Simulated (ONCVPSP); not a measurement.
## Scattering properties, ONCV potential for Ra

* Element: radium (Ra)
* Generator: ONCVPSP 4.0.1
* Type: optimised norm-conserving Vanderbilt (ONCV)
* Functional: PBEsol
* Relativity: scalar-relativistic
* Frozen core: [Xe] 4f14 5d10
* Valence charge: 10
* Reference configuration: 6s2 6p6 7s2
* Partial waves: 6s+7s: rc 3.05 bohr, ncon 5, nbas 9, qcut 3.5 1/bohr, 2 projectors; 6p: rc 2.80 bohr, ncon 3, nbas 7, qcut 5.4 1/bohr, 2 projectors, debl 3 Ha; d scattering state at 0.14 Ha: rc 2.55 bohr, ncon 3, nbas 6, qcut 3.4 1/bohr, local
* Local potential: the d channel
* Core correction: polynomial model core, fcfact 0.5

In the d channel the program set the typed energies aside and used 0.050 Ha.

The phase is arctan(r·R′/R) of the radial function R(r), unwrapped; energies in Ha, scanned from -3 to 5 Ha. A pole is an energy at which the radial function vanishes at the test radius. The pseudo phase is shifted by a multiple of π to meet the all-electron one at the reference energy, and phase errors are pseudo minus all-electron; the curves can meet again beyond the range given. Levels narrower than the energy grid can be missing from the lists of poles.

Task: For each channel, where are the poles, and over which energies does the pseudopotential scatter like the atom?

Result:

```csv
channel,radius (bohr),reference energy (Ha),"poles, all-electron","poles, pseudo",unbroken range about the reference energy with phases within 0.05 rad,phase error 1 Ha above the reference energy (rad)
s,3.10,-0.12,"-1.23, 1.52","-1.23, 1.45, 3.76",below 2.1,-0.004
p,2.85,-0.61,"-0.29, 3.14","-0.29, 3.13",below 4.5,-0.003
d,2.59,0.05,"-2.53, 1.33","1.23, 4.87",-2.4 to 1.7,-0.015
```

Phases in the p channel:

```json
{"E (Ha)": "-2.98", "all-electron": "1.381", "pseudo": "1.381"}
{"E (Ha)": "-2.76", "all-electron": "1.369", "pseudo": "1.369"}
{"E (Ha)": "-2.54", "all-electron": "1.355", "pseudo": "1.355"}
{"E (Ha)": "-2.32", "all-electron": "1.337", "pseudo": "1.337"}
{"E (Ha)": "-2.10", "all-electron": "1.315", "pseudo": "1.314"}
{"E (Ha)": "-1.88", "all-electron": "1.284", "pseudo": "1.284"}
{"E (Ha)": "-1.66", "all-electron": "1.240", "pseudo": "1.239"}
{"E (Ha)": "-1.44", "all-electron": "1.167", "pseudo": "1.166"}
{"E (Ha)": "-1.22", "all-electron": "1.021", "pseudo": "1.020"}
{"E (Ha)": "-1.00", "all-electron": "0.592", "pseudo": "0.589"}
{"E (Ha)": "-0.78", "all-electron": "-0.713", "pseudo": "-0.714"}
{"E (Ha)": "-0.56", "all-electron": "-1.345", "pseudo": "-1.345"}
{"E (Ha)": "-0.34", "all-electron": "-1.543", "pseudo": "-1.544"}
{"E (Ha)": "-0.12", "all-electron": "-1.651", "pseudo": "-1.652"}
{"E (Ha)": "0.10", "all-electron": "-1.737", "pseudo": "-1.739"}
{"E (Ha)": "0.32", "all-electron": "-1.832", "pseudo": "-1.835"}
{"E (Ha)": "0.54", "all-electron": "-1.970", "pseudo": "-1.975"}
{"E (Ha)": "0.76", "all-electron": "-2.236", "pseudo": "-2.248"}
{"E (Ha)": "0.98", "all-electron": "-2.892", "pseudo": "-2.919"}
{"E (Ha)": "1.20", "all-electron": "-3.807", "pseudo": "-3.823"}
{"E (Ha)": "1.42", "all-electron": "-4.232", "pseudo": "-4.237"}
{"E (Ha)": "1.64", "all-electron": "-4.412", "pseudo": "-4.414"}
{"E (Ha)": "1.86", "all-electron": "-4.508", "pseudo": "-4.509"}
{"E (Ha)": "2.08", "all-electron": "-4.569", "pseudo": "-4.569"}
{"E (Ha)": "2.30", "all-electron": "-4.612", "pseudo": "-4.612"}
{"E (Ha)": "2.52", "all-electron": "-4.645", "pseudo": "-4.645"}
{"E (Ha)": "2.74", "all-electron": "-4.672", "pseudo": "-4.672"}
{"E (Ha)": "2.96", "all-electron": "-4.695", "pseudo": "-4.696"}
{"E (Ha)": "3.18", "all-electron": "-4.716", "pseudo": "-4.717"}
{"E (Ha)": "3.40", "all-electron": "-4.737", "pseudo": "-4.739"}
{"E (Ha)": "3.62", "all-electron": "-4.758", "pseudo": "-4.761"}
{"E (Ha)": "3.84", "all-electron": "-4.781", "pseudo": "-4.787"}
{"E (Ha)": "4.06", "all-electron": "-4.807", "pseudo": "-4.818"}
{"E (Ha)": "4.28", "all-electron": "-4.840", "pseudo": "-4.861"}
{"E (Ha)": "4.50", "all-electron": "-4.885", "pseudo": "-4.929"}
{"E (Ha)": "4.72", "all-electron": "-4.955", "pseudo": "-5.065"}
{"E (Ha)": "4.94", "all-electron": "-5.085", "pseudo": "-5.484"}
```

Run time: the ONCVPSP run behind this took 4.8 s on one thread (processor not recorded).
